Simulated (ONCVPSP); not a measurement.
## How hard is this Ba (Z = 56) ONCV potential?

| Item | Value |
| --- | --- |
| Element | barium |
| Generator | ONCVPSP 4.0.1 |
| Type | optimised norm-conserving Vanderbilt (ONCV) |
| Functional | PBEsol |
| Relativity | non-relativistic |
| Frozen core | [Kr] 4d10 |
| Valence charge | 10 |
| Reference configuration | 5s2 5p6 6s2 |
| Partial waves | 5s+6s: rc 2.45 bohr, ncon 4, nbas 8, qcut 3.8 1/bohr, 2 projectors; 5p: rc 2.55 bohr, ncon 4, nbas 7, qcut 6.5 1/bohr, 2 projectors, debl 3.3 Ha; d scattering state at 0.45 Ha: rc 1.95 bohr, ncon 4, nbas 8, qcut 4.5 1/bohr, 2 projectors, debl 1 Ha |
| Local potential | polynomial inside 1.90 bohr (lpopt 3, dvloc0 1 Ha) |
| Core correction | none |

In the d channel the program set the typed energies aside and used 0.050, 1.050 Ha.

Problem. For each optimised wave give the share of its norm inside rc, the residual kinetic energy above qcut (Ha) and the cutoffs (Ha) for errors of 10, 1, 0.1 and 0.01 mHa per electron.

Solution.

```
         wave  norm inside rc  residual KE  10 mHa  1 mHa  0.1 mHa  0.01 mHa
           5s           0.901      3.1e-04     4.5    6.3     16.5      29.7
           6s           0.047      1.4e-04     1.8    5.6      7.6      20.0
           5p           0.832      3.9e-08     6.7   10.7     13.6      15.8
p projector 2           0.161      3.5e-07    10.1   14.0     16.5      18.6
d projector 1           0.327      2.5e-05     4.0    5.3      6.7      50.7
d projector 2           0.204      3.0e-03     5.2   32.7     76.6      88.4
```

The occupied waves need 11 Ha and 16 Ha for 1 and 0.1 mHa. The cutoffs count occupied waves only; projector 2 of the d channel, the hardest unoccupied one, needs 33 Ha at the loose tolerance. Note: no bound ghost flagged; GHOST(+) flagged for s at 102.5 eV.

The ONCVPSP run behind this took 5.1 s (wall time) on one thread (processor not recorded).
